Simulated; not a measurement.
All-electron atom: Th2.25+ in [Rn] 5f(up 0.5, down 0.5) 6d(up 0.75, down 0) (fractional occupations, a model configuration).

Method: scalar-relativistic Kohn-Sham, r2SCAN, spin-polarised, spherical densities, finite nucleus; meta-GGA in the generalised Kohn-Sham scheme; Fermi nuclear charge, rms radius 5.7848 fm; computed with a radial shooting solver on a logarithmic mesh with Libxc functionals.

Energy parts (hartree):
| part | energy |
|---|---|
| total | -26435.8174 |
| kinetic | 30782.4668 |
| electron-nucleus | -66602.1912 |
| Hartree | 9837.5472 |
| exchange-correlation | -453.6402 |

Orbitals (lengths in bohr, moments of r in powers of bohr; r(max) is where P^2 peaks):
| orbital | occ. | eigenvalue (hartree) | r(max) | <r^2> | <r^4> |
|---|---|---|---|---|---|
| 1s down | 1 | -4044.171 | 0.008451 | 0.0002786 | 2.204e-07 |
| 1s up | 1 | -4044.171 | 0.008451 | 0.0002786 | 2.204e-07 |
| 2s up | 1 | -751.5855 | 0.04994 | 0.004173 | 0.00003049 |
| 2s down | 1 | -751.5847 | 0.04994 | 0.004173 | 0.00003049 |
| 2p up | 3 | -629.3186 | 0.04242 | 0.003690 | 0.00002718 |
| 2p down | 3 | -629.3180 | 0.04242 | 0.003690 | 0.00002718 |
| 3s up | 1 | -189.1867 | 0.1411 | 0.02669 | 0.001075 |
| 3s down | 1 | -189.1867 | 0.1411 | 0.02669 | 0.001075 |
| 3p up | 3 | -154.9166 | 0.1433 | 0.02841 | 0.001264 |
| 3p down | 3 | -154.9165 | 0.1433 | 0.02841 | 0.001264 |
| 3d up | 5 | -124.0175 | 0.1172 | 0.02365 | 0.0009765 |
| 3d down | 5 | -124.0171 | 0.1172 | 0.02365 | 0.0009765 |
| 4s up | 1 | -48.16379 | 0.3149 | 0.1240 | 0.02202 |
| 4s down | 1 | -48.16346 | 0.3149 | 0.1240 | 0.02202 |
| 4p up | 3 | -36.91596 | 0.3353 | 0.1439 | 0.03026 |
| 4p down | 3 | -36.91572 | 0.3353 | 0.1439 | 0.03026 |
| 4d up | 5 | -25.16304 | 0.3389 | 0.1580 | 0.03857 |
| 4d down | 5 | -25.16269 | 0.3389 | 0.1580 | 0.03857 |
| 4f up | 7 | -12.60009 | 0.2970 | 0.1611 | 0.04700 |
| 4f down | 7 | -12.59967 | 0.2970 | 0.1611 | 0.04700 |
| 5s up | 1 | -10.94348 | 0.6610 | 0.5468 | 0.4201 |
| 5s down | 1 | -10.94184 | 0.6610 | 0.5469 | 0.4203 |
| 5p up | 3 | -7.52587 | 0.7328 | 0.6937 | 0.6902 |
| 5p down | 3 | -7.52452 | 0.7328 | 0.6940 | 0.6909 |
| 5d up | 5 | -3.79788 | 0.8342 | 0.9888 | 1.497 |
| 5d down | 5 | -3.79717 | 0.8343 | 0.9889 | 1.496 |
| 6s up | 1 | -2.17000 | 1.429 | 2.725 | 10.64 |
| 6s down | 1 | -2.16626 | 1.427 | 2.705 | 10.47 |
| 6p up | 3 | -1.35398 | 1.700 | 4.035 | 23.84 |
| 6p down | 3 | -1.34027 | 1.692 | 3.972 | 23.05 |
| 6d up | 0.75 | -0.57023 | 2.362 | 8.848 | 123.2 |
| 5f up | 0.5 | -0.56541 | 1.171 | 3.364 | 24.71 |
| 5f down | 0.5 | -0.55366 | 1.165 | 3.188 | 21.94 |
| 6d down | 0 | -0.53546 | 2.321 | 8.743 | 122.7 |

The highest occupied level is 5f down at -15.066 eV. The electron density at the nucleus is 5.725e+06 e/bohr^3 (large components only). The spin density at the nucleus is -10.59 e/bohr^3 (1s 0.05, 2s -0.47, 3s 0.05, 4s 0.52, 5s -0.12, 6s -10.63). Spin moment in Bohr magnetons: 0.75. Summed over all electrons, <r^2> = 59.95 bohr^2, which gives a Langevin (diamagnetic) susceptibility term of -47.5 x 10^-6 cm^3/mol. The density falls to 0.001 e/bohr^3 at r = 4.01 bohr.

Run on one thread of a shared host, so times are rough (Arm Neoverse N1): 0.38 s of CPU time, 0.38 s wall, 11 iterations on 2288 mesh points.
